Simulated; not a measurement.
PBE exchange is replaced step by step with exact exchange (0 % is PBE, 25 % PBE0; no dispersion term), basis def2-TZVPD. System: [closo-1-CB4 (H on C)]- (CH₅B₄⁻). The state is a singlet with charge -1. Geometry: PBE-D4/def2-SVPD.

Geometry of the singlet:

```xyz
10

B    -0.729    0.019    0.761
B     0.972    0.360    0.192
C    -0.321    1.083   -0.311
B     0.354   -1.194    0.343
B    -0.256   -0.336   -0.966
H    -1.588    0.106    1.620
H     2.073    0.841    0.394
H    -0.621    2.094   -0.601
H     0.687   -2.315    0.664
H    -0.571   -0.658   -2.097
```

| exact exchange (%) | HOMO (eV) | LUMO (eV) | gap (eV) |
| --- | --- | --- | --- |
| 0 | -0.51 | 3.29 | 3.79 |
| 5 | -0.71 | 3.36 | 4.07 |
| 10 | -0.90 | 3.43 | 4.34 |
| 15 | -1.10 | 3.51 | 4.61 |
| 25 | -1.50 | 3.64 | 5.15 |
| 35 | -1.91 | 3.77 | 5.68 |

Fit a straight line to the column «gap (eV)» against the share of exact exchange and predict its value at 50 %.

With x = exact exchange (%) and y = gap (eV): mean x = 15, mean y = 4.607; Σ(x − x̄)(y − ȳ) = 45.85, Σ(x − x̄)² = 850; slope b = 0.05394, intercept a = ȳ − b·x̄ = 3.798. The residuals of the fitted rows reach 0.01. At x = 50 the line gives 3.798 + (0.05394 × 50) = 6.50; the run gave 6.47, 0.03 less than the line.

Time and hardware: 7 timed runs behind this (inputs of 10 atoms) took 2.2 to 2.8 s of wall time each (median 2.6 s), on 4 threads of Arm Neoverse V1. For example: PBE-D4/def2-TZVPD single point, 2.2 s. Launch command: `dft run in.yaml --threads 4 --pin off --events-out ev --progress --plain --max-ram 3916MiB`. The hosts were shared, and the program was a development build.
